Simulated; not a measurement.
The numbers below are computed, except where a source is named.
Question: The mean radii <r> (bohr) of the occupied orbitals of an atom or ion are listed with their occupations. Level of theory: Dirac Kohn-Sham, LB94 model potential, spin-unpolarised, spherical densities, finite nucleus; Fermi nuclear charge, rms radius of each element as measured or else 0.836 A^(1/3) + 0.57 fm (a radial shooting solver on a logarithmic mesh with Libxc functionals).

orbital  occ.      <r>
1s1/2       2  0.01259
2s1/2       2  0.05193
2p1/2       2  0.04165
2p3/2       4  0.05260
3s1/2       2   0.1354
3p1/2       2   0.1267
3p3/2       4   0.1461
3d3/2       4   0.1255
3d5/2       6   0.1312
4s1/2       2   0.2920
4p1/2       2   0.2888
4p3/2       4   0.3257
4d3/2       4   0.3190
4d5/2       6   0.3296
4f5/2       6   0.3105
4f7/2       8   0.3154
5s1/2       2   0.5655
5p1/2       2   0.5759
5p3/2       3   0.6329

Name the element and its charge. Open shells, if any, fill j = l - 1/2 first.

Answer: Z = 97, berkelium, charge +30: Bk30+ in [Kr] 4d10 4f14 5s2 5p5. The 1s radius gives Z: for a bare nucleus <r> = (2 gamma + 1)/(2Z) with gamma = sqrt(1 - (Z/c)^2), 0.01244 bohr for Z = 97, and screening makes it slightly larger (0.01259 here). The occupations add up to 67, and the charge is Z minus that.

Cost: the calculation behind this needed 0.18 s (wall time) on one thread (processor not recorded).
